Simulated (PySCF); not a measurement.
Species: W(C2H2)(CO)5, C7H2O5W (singlet state).
Cartesian coordinates in Å at the PBE0-D3(BJ)/def2-SVP level; atoms count from 1:
```xyz
15
C7H2O5W angstrom
W     -0.0027   -0.0056   -0.2756
C      0.0439    0.6168    1.9700
C     -0.0416   -0.6320    1.9704
H      0.1133    1.5944    2.4288
H     -0.1072   -1.6123    2.4235
C     -0.0148   -0.0014   -2.3032
O     -0.0235    0.0010   -3.4512
C      2.0630   -0.1365   -0.2362
O      3.2040   -0.2061   -0.2275
C     -2.0692    0.1278   -0.2245
O     -3.2099    0.2014   -0.2146
C      0.1336    2.0552   -0.4089
O      0.2056    3.1918   -0.4956
C     -0.1312   -2.0668   -0.4130
O     -0.1959   -3.2039   -0.4984
```

The closed-shell ground state was solved at several levels (PySCF, density fitting, gas phase). Atoms past krypton carry effective core potentials; spin–orbit coupling is left out.

```csv
level,basis functions,total energy (Eh),HOMO (eV),LUMO (eV),gap (eV),dipole (D)
CAM-B3LYP/def2-SVPD,306,-710.4169,-7.28,-0.86,6.42,2.58
KT2/pcSseg-1 (def2-TZVP on W),254,-721.8337,-5.43,-2.75,2.68,2.56
```

Q: Estimate the row for PBE0/pcSseg-1 (def2-TZVP on W), a basis of 254 functions; the other rows only guide the guess.

A: Total energy -710.4505 Eh, HOMO -6.20 eV, LUMO -1.87 eV, gap 4.33 eV, dipole 2.54 D.

Q: Over all these levels, which gives the widest orbital gap and which the narrowest?

A: CAM-B3LYP/def2-SVPD (range-separated hybrid) has the widest, 6.42 eV, and KT2/pcSseg-1 (def2-TZVP on W) (GGA) the narrowest, 2.68 eV. Functional and basis both differ between the two, so the spread mixes both effects.

Q: How far do the dipole and the HOMO energy spread over the levels?

A: The dipole runs from 2.54 to 2.58 D (mean 2.56 D) and the HOMO from -7.28 to -5.43 eV.

Wall-clock times with 15 atoms in the input: PBE0/pcSseg-1 W:def2-TZVP NMR shielding, 3.3 min; KT2/pcSseg-1 W:def2-TZVP NMR shielding, 3.5 min; TDDFT CAM-B3LYP/def2-SVPD, 19 min. They ran on one thread of AMD EPYC. The times give a sense of scale, and aren't a controlled comparison. The hosts were shared with other jobs.
